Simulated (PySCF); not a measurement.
# Two-dimensional NMR puzzle

Compound of formula C6H7N. Correlations simulated from computed shifts and the bond graph:

HSQC (one-bond C–H):
```tsv
δH	δC
8.86	156.0
8.80	153.0
7.72	141.7
7.34	128.1
2.47	21.1
```

COSY cross peaks (H two or three bonds apart, from the bond graph; peaks can be absent where the dihedral angle is near 90°):
```tsv
δH	δH
8.80	7.34
7.72	7.34
```

HMBC (two and three bonds, from the bond graph):
```tsv
δH	δC
8.86	153.0, 141.7, 137.8, 21.1
8.80	156.0, 141.7, 128.1
7.72	156.0, 153.0, 137.8, 128.1, 21.1
7.34	153.0, 141.7, 137.8
2.47	156.0, 141.7, 137.8
```

Carbons without hydrogens: δ 137.8.

One averaged value for each set of equivalent atoms, a single conformation, in vacuum, non-relativistic Hamiltonian. PBE0/pcSseg-1 with gauge-including orbitals; coordinates at the GFN2-xTB level; PySCF 2.14.

Shifts are taken against calculated references (same method and geometry level): ¹H, ¹³C against TMS.

Exchangeable hydrogens are left out of these lists.

Which molecule is this?

Results:

`InChI=1S/C6H7N/c1-6-3-2-4-7-5-6/h2-5H,1H3`.

Atom-mapped SMILES (the numbers label the heavy atoms): `[CH3:1][c:2]1[cH:3][cH:4][cH:5][n:6][cH:7]1`; H(Xn) means a hydrogen on atom n.

δC 156.0 is C7, an aromatic CH next to a ring nitrogen (δH 8.86). δC 153.0 is C5, an aromatic CH next to a ring nitrogen (δH 8.80). δC 141.7 is C3, an aromatic CH (δH 7.72). δC 137.8 is C2, a substituted aromatic carbon. δC 128.1 is C4, an aromatic CH (δH 7.34). δC 21.1 is C1, a methyl carbon on an aromatic ring (δH 2.47). HMBC from δH 8.86 reaches the proton-free carbon C2. HMBC from δH 7.72 reaches the proton-free carbon C2. HMBC from δH 7.34 reaches the proton-free carbon C2. HMBC from δH 2.47 reaches the proton-free carbon C2. COSY links 8.80–7.34, 7.72–7.34.

The shifts were computed for this structure.

Shifts are as computed. Against solution values, carbons near 30 ppm lie about +3 ppm off and those near 130 ppm about +5 ppm. Of 1211 compounds with measured shifts, 218 miss one by over three times the rms of a fit or turn the order of signals round; such compounds aren't used in these exercises.

Cost: the PBE0/pcSseg-1 NMR shielding run behind this (14 atoms in its input) took 20 s of wall time on one thread (processor not recorded).
